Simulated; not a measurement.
Values are calculated unless marked as measured or tabulated.
Species: Bk. Configuration: [Rn] 5f9 7s2 (the NIST ground configuration). Level of theory: non-relativistic Kohn-Sham, LDA (Slater exchange, Perdew-Wang correlation), spin-polarised, spherical densities, point nucleus; open shells are filled with parallel spins first (spin-orbit coupling, left out, can overturn this in heavy ions); relativity is left out, which matters for an element this heavy (a radial shooting solver on a logarithmic mesh with Libxc functionals).

Unscreened Slater integrals over Kohn-Sham orbitals (cm^-1). They are taken over the spin-up orbitals.

| integral | value |
|---|---|
| F0(7s,7s) | 42991 |
| F0(7s,5f) | 55610 |
| G3(7s,5f) | 1837.0 |
| F0(7s,6p) | 53852 |
| G1(7s,6p) | 3274.6 |
| F0(5f,5f) | 179860 |
| F2(5f,5f) | 89252 |
| F4(5f,5f) | 58278 |
| F6(5f,5f) | 42797 |
| F0(5f,6p) | 129380 |
| F2(5f,6p) | 52347 |
| G2(5f,6p) | 29763 |
| G4(5f,6p) | 22514 |
| F0(6p,6p) | 110780 |
| F2(6p,6p) | 60386 |

Derived for the open shells (J is the average intra-shell exchange parameter used in DFT+U). 5f: F4/F2 = 0.653, F6/F2 = 0.480, J = (286 F2 + 195 F4 + 250 F6)/6435 = 7395 cm^-1.

The run behind this needed 0.26 s (wall time) on one thread (processor not recorded).
